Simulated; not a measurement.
Reaction (substitution at a C–N bond): `O=C=NCF` + `[CH3][AlH][SH]` → `[CH3][AlH][S]CF` + `N=C=O`

Gas-phase electronic energies from the program, PBE0-D4/def2-TZVP geometries. CCSD(T)/CBS adds triple-zeta CCSD(T) − MP2 to the extrapolated MP2 energy (def2 sets, frozen cores). This one scheme is used for every species. DFT in def2-TZVPP. One conformer a species, not always the lowest.

`O=C=NCF`:

Cartesian coordinates in Å:
```
O -0.003 -2.644 -0.090
C 0.250 -1.511 -0.056
N 0.629 -0.370 -0.022
C -0.020 0.886 0.030
F -1.386 0.754 0.053
H 0.247 1.471 -0.853
H 0.283 1.415 0.938
```

`[CH3][AlH][SH]`:

Z-matrix (Å, degrees):
```
C
Al 1 1.943
H 1 1.092 2 112.5
H 1 1.095 2 110.7 3 120.9
H 1 1.095 2 110.8 3 -121.0
S 2 2.188 1 118.2 3 -0.6
H 2 1.585 1 124.4 3 179.4
H 6 1.344 2 93.8 1 -180.0
```

`[CH3][AlH][S]CF`:

Cartesian coordinates in Å:
```
C -2.300 -0.898 -0.030
Al -0.424 -0.469 -0.294
S 0.588 0.826 1.155
C 2.179 1.039 0.322
F 2.130 2.054 -0.604
H -2.901 -0.521 -0.864
H -2.701 -0.470 0.892
H -2.453 -1.981 0.003
H 0.490 -1.013 -1.469
H 2.914 1.308 1.083
H 2.478 0.125 -0.193
```

`N=C=O`:

Cartesian coordinates in Å:
```
N 0.130 0.329 -0.679
C 0.186 -0.252 0.379
O 0.377 -0.831 1.366
H -0.693 0.755 -1.066
```

| species | r2SCAN-D4 energy (Eh) |
| --- | --- |
| `O=C=NCF` | -307.20904 |
| `[CH3][AlH][SH]` | -681.73675 |
| `[CH3][AlH][S]CF` | -820.27330 |
| `N=C=O` | -168.67222 |

**Question.** Work out ΔE.

**Answer.** ΔE = (-820.27330) + (-168.67222) − (-307.20904) − (-681.73675) = 0.00027 Eh = +0.01 eV. CCSD(T)/CBS gives -0.01 eV.

Largest T1 diagnostic among the species: 0.018.

The D4 term adds −0.03 eV with B3LYP and −0.02 eV with PBE0; it sums over pairs of atoms, weighted by their polarisabilities, and B3LYP, whose exchange is more repulsive, gets the larger term. In def2-TZVPP, CCSD(T) changes the Hartree–Fock value by −0.12 eV (the triples alone add −0.03 eV) and MP2 changes it by −0.14 eV.

B3LYP here is the variant with VWN-RPA as its local correlation; programs differ in this.

Wall times of runs on species here (4 to 11 atoms): PBE0-D4/def2-TZVPP single point (4 runs), 1.1 to 3.1 s each on 2 to 4 threads; r2SCAN-D4/def2-TZVPP single point (4 runs), 2.4 to 4.7 s each on 2 to 4 threads; PBE0-D4/def2-TZVP relaxation (4 runs), 13 to 45 s each on 2 to 4 threads; CCSD(T)/def2-TZVPP single point (4 runs), 3.2 s to 2.3 min each on 2 to 4 threads; PBE0-D4/def2-TZVP vibrational analysis (3 runs), 16 s to 2.4 min each on 2 threads. The processor was Arm Neoverse V1 (where recorded). Some hosts were shared, so the times are rough. The program was a development build.
